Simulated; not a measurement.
Re II, 74 electrons, occupied as [Kr] 4d10 4f14 5s2 5p5 5d5 6s2 (not the ground configuration).

Method: scalar-relativistic Kohn-Sham, BLYP, spin-polarised, spherical densities, finite nucleus; open shells are filled with parallel spins first (spin-orbit coupling, left out, can overturn this in heavy ions); Fermi nuclear charge, rms radius 5.3698 fm; computed with a radial shooting solver on a logarithmic mesh with Libxc functionals.

Energy parts (eV):
total: -454121.37
kinetic: 501664.06
electron-nucleus: -1123019.38
Hartree: 176241.12
exchange-correlation: -9007.17

Orbitals (lengths in bohr, moments of r in powers of bohr):
| orbital | occ. | eigenvalue (eV) | <r^4> |
|---|---|---|---|
| 1s up | 1 | -71657.47 | 5.458e-07 |
| 1s down | 1 | -71657.36 | 5.458e-07 |
| 2s up | 1 | -12435.90 | 0.00008167 |
| 2s down | 1 | -12435.56 | 0.00008167 |
| 2p up | 3 | -10857.62 | 0.00006451 |
| 2p down | 3 | -10857.30 | 0.00006450 |
| 3s up | 1 | -2888.862 | 0.002992 |
| 3s down | 1 | -2888.704 | 0.002992 |
| 3p up | 3 | -2423.286 | 0.003231 |
| 3p down | 3 | -2423.105 | 0.003230 |
| 3d up | 5 | -1894.603 | 0.002493 |
| 3d down | 5 | -1894.332 | 0.002493 |
| 4s up | 1 | -613.0112 | 0.06964 |
| 4s down | 1 | -612.6029 | 0.06960 |
| 4p up | 3 | -460.2414 | 0.09292 |
| 4p down | 3 | -459.8430 | 0.09272 |
| 4d up | 5 | -268.3863 | 0.1352 |
| 4d down | 5 | -267.9115 | 0.1341 |
| 5s up | 1 | -98.7994 | 2.089 |
| 5s down | 1 | -95.6617 | 2.047 |
| 5p up | 3 | -60.3115 | 3.960 |
| 5p down | 2 | -56.6582 | 3.968 |
| 4f up | 7 | -55.4716 | 0.3992 |
| 4f down | 7 | -54.6408 | 0.3753 |
| 5d up | 5 | -16.9318 | 21.43 |
| 6s up | 1 | -14.3944 | 104.6 |
| 5d down | 0 | -13.5165 | 29.09 |
| 6s down | 1 | -12.8786 | 129.6 |

The highest occupied level is 6s down at -12.879 eV. The configuration is held as typed, so some empty levels lie below it. Spin moment in Bohr magnetons: 6. The electron density at the nucleus is 1.65e+06 e/bohr^3 (large components only).

The run behind this took 0.31 s of wall time on one thread (processor not recorded).
